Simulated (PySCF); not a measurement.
Cm⁹²⁺ (curium, charge +92): r2SCAN calculation

Configuration: [He] 2s2, closed-shell 1S. Computed with PySCF 2.14 in an uncontracted even-tempered set (17 s from 87 bohr⁻², ratio 2.2; 8 p from 130 bohr⁻², ratio 2.4; 5 d from 400 bohr⁻², ratio 2.4; 5 f from 600 bohr⁻², ratio 2.4; 4 g from 890 bohr⁻², ratio 2.4), with no relativity, point nucleus.

```json
{
 "Total energy": "-11369.65 hartree",
 "One-electron energy": "-11519.17 hartree",
 "Hartree (Coulomb) energy": "227.25 hartree",
 "Exchange-correlation energy": "-77.73 hartree",
 "Kinetic energy": "11369.71119 hartree",
 "⟨S²⟩": "0.0000",
 "⟨L²⟩": "0.000",
 "Sum of ⟨r⟩": "0.1584 bohr",
 "Sum of ⟨r²⟩": "0.01007 bohr²",
 "Density at the nucleus (Gaussians lack the cusp)": "620000 bohr⁻³"
}
```

```csv
shell,electrons,mean orbital energy (hartree),"rms radius, mean of both spins (bohr)"
1s,2,-4489.65975,0.0181
2s,2,-1094.99737,0.0686
```

A non-relativistic calculation at this Z misses sizeable relativistic shifts.
